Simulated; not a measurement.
Reactions of CH₈FNSi₂ (`NC(F)([SiH3])[SiH3]`).

Gas-phase electronic energies from the program, PBE0-D4/def2-TZVP geometries. CCSD(T)/CBS is the MP2 limit (def2-TZVPP, def2-QZVPP) plus CCSD(T) − MP2 in def2-TZVPP, frozen cores. This one scheme is used for every species. One conformer a species, not always the lowest.

**Question.** Order these by ΔE at CCSD(T)/CBS, lowest first. (Best estimate.)
A. `NC(F)([SiH3])[SiH3]` + `F[SiH]([SiH3])Cl` → `F[Si]([SiH3])([SiH3])Cl` + `NC(F)[SiH3]`
B. `NC(F)([SiH3])[SiH3]` + `CC[SiH](O)F` → `CC[SiH](O)[SiH3]` + `NC(F)(F)[SiH3]`
C. `NC(F)([SiH3])[SiH3]` → `F[SiH2]NC[SiH3]`
D. `NC(F)([SiH3])[SiH3]` → `CN([SiH3])[SiH2]F`
E. `NC(F)([SiH3])[SiH3]` + `O[SiH2][AlH2]` → `[AlH2][SiH2]O[SiH3]` + `NC(F)[SiH3]`
F. `NC(F)([SiH3])[SiH3]` → `N[SiH2]C(F)[SiH3]`
G. `NC(F)([SiH3])[SiH3]` + `C=C=N` → `N=C=C[SiH3]` + `NC(F)[SiH3]`
H. `NC(F)([SiH3])[SiH3]` + `N[SiH](N)N` → `N[SiH](N)N[SiH3]` + `NC(F)[SiH3]`

**Answer.** D (-344.3 kJ/mol), C (-273.3 kJ/mol), E (-122.2 kJ/mol), F (-92.6 kJ/mol), H (-74.5 kJ/mol), G (-41.1 kJ/mol), A (-17.6 kJ/mol), B (+206.7 kJ/mol).

Largest T1 diagnostic: 0.015, for `C=C=N`.

Wall times of runs on species here: PBE0-D4/def2-TZVP vibrational analysis (9 runs), 15 s to 2.9 min each. They ran on 2 to 4 threads of various AMD EPYC and Arm Neoverse processors (where recorded). Some shared hosts; development build.
